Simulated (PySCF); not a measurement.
A side-by-side comparison of computed properties.

First species: C₅H₈O₂.
InChI=1S/C5H8O2/c1-7-5(6)4-2-3-4/h4H,2-3H2,1H3

Second species: m-xylene, C₈H₁₀.
SMILES: `Cc1cccc(C)c1`

Levels: wB97X-D/def2-SVPD for dipole moment, HOMO energy, LUMO energy, HOMO–LUMO gap, static isotropic polarisability and electronic spatial extent ⟨r²⟩ about the centre of nuclear charge; TDDFT wB97X-D/def2-SVPD for lowest singlet excitation; TDA wB97X-D/def2-SVPD for lowest triplet excitation (Tamm–Dancoff); ΔSCF wB97X-D/def2-SVPD for vertical ionisation energy; PBE0-D3(BJ)/def2-SVP for rotational constant A and rotational constant C. Geometries: PBE0-D3(BJ)/def2-SVP. Each structure is a single optimised conformer of the isolated species, non-relativistic unless stated. Electronic properties by PySCF.

The conformers computed, where there is a choice (atom-mapped SMILES and torsion angles):
- `[CH3:1][O:2][C:3](=[O:4])[CH:5]1[CH2:6][CH2:7]1`: C1–O2–C3–O4 0°, O2–C3–C5–C6 -146°

Values for the first species:

| Property | Result |
| --- | --- |
| Dipole moment | 1.73 D |
| HOMO energy | -10.04 eV |
| LUMO energy | 2.06 eV |
| HOMO–LUMO gap | 12.10 eV |
| Lowest singlet excitation | 6.09 eV |
| Lowest triplet excitation (Tamm–Dancoff) | 5.65 eV |
| Static isotropic polarisability | 65.3 au |
| Vertical ionisation energy | 10.37 eV |
| Electronic spatial extent ⟨r²⟩ about the centre of nuclear charge | 843 bohr² |
| Rotational constant A | 7.309 GHz |
| Rotational constant C | 1.507 GHz |

**Question.** Estimate the same properties for the second species, and the change in each.

**Answer.** 
```tsv
property	first	second	second less first
dipole moment	1.73 D	0.38 D	-1.35 D
HOMO energy	-10.04 eV	-8.53 eV	+1.51 eV
LUMO energy	2.06 eV	1.57 eV	-0.49 eV
HOMO–LUMO gap	12.10 eV	10.10 eV	-2.00 eV
lowest singlet excitation	6.09 eV	5.31 eV	-0.78 eV
lowest triplet excitation (Tamm–Dancoff)	5.65 eV	4.10 eV	-1.55 eV
static isotropic polarisability	65.3 au	94.0 au	+28.7 au
vertical ionisation energy	10.37 eV	8.60 eV	-1.77 eV
electronic spatial extent ⟨r²⟩ about the centre of nuclear charge	843 bohr²	1028 bohr²	+185 bohr²
rotational constant A	7.309 GHz	3.577 GHz	-3.732 GHz
rotational constant C	1.507 GHz	1.199 GHz	-0.308 GHz
```

On the first: S1 lies 6.01 eV below the HOMO–LUMO gap; its leading configuration is HOMO→LUMO, weight 0.95. In atomic units the dipole is 0.68 e·bohr (1 au = 2.5417 D).

On the second: The principal polarisabilities are 61.4, 103.1 and 117.5 au; their mean is the isotropic value. The 10 singlets span 5.31 to 7.89 eV, and their oscillator strengths add up to 1.30.

Wall-clock times with 15 to 18 atoms in the input: PBE0-D3(BJ)/def2-SVP geometry optimisation (2 runs), 33 to 69 s each; TDDFT wB97X-D/def2-SVPD (2 runs), 2.4 to 4.1 min each. They ran on one thread (processor not recorded). The times give a sense of scale, and aren't a controlled comparison.
